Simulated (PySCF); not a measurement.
ZnSiH4SO2

The system: ZnSiH4SO2, a small molecule; neutral, singlet. The structure, one conformer, was relaxed in the gas phase by PBE0-D3(BJ)/def2-SVP. No frequency run checks that it is a minimum.

SMILES: O[SiH2][O][Zn][SH]

```
atom   x (Å)   y (Å)   z (Å)
  S1   2.497   1.566  -1.589
 Zn2   1.033   0.920  -0.120
  O3   0.043   0.832   1.448
 Si4  -1.020  -0.354   1.152
  O5  -0.466  -0.712  -0.440
  H6   2.079   0.660  -2.501
  H7  -2.453   0.054   1.080
  H8  -0.890  -1.579   1.993
  H9  -0.824  -1.388  -1.023
```

Shieldings: GIAO PBE0/pcSseg-1. Shifts are against computed references at the same level: H TMS (σ 31.27 ppm), Si TMS (σ 352.0 ppm).

(1) Give the isotropic shieldings and shifts of the distinct atoms.

Results:

(1) 
```tsv
atoms	bonded to	σ (ppm)	δ (ppm)
S1	1 Zn + 1 H	832.3	-
Zn2	1 O + 1 S	1678.3	-
O3	1 Si + 1 Zn	245.7	-
Si4	2 O + 2 H	365.1	-13.2
O5	1 Si + 1 H	278.9	-
H6	1 S	32.08	-0.81
H7 H8	1 Si	25.88	5.39
H9	1 O	29.34	1.93
```

Values are those of this one static structure; atoms that internal rotation interchanges would show their mean in an NMR spectrum.

The PBE0/pcSseg-1 NMR shielding run behind this (9 atoms in its input) took 18 s of wall time on one thread of Arm Neoverse V2, with a peak memory of 0.82 GiB. The host was shared with other jobs.
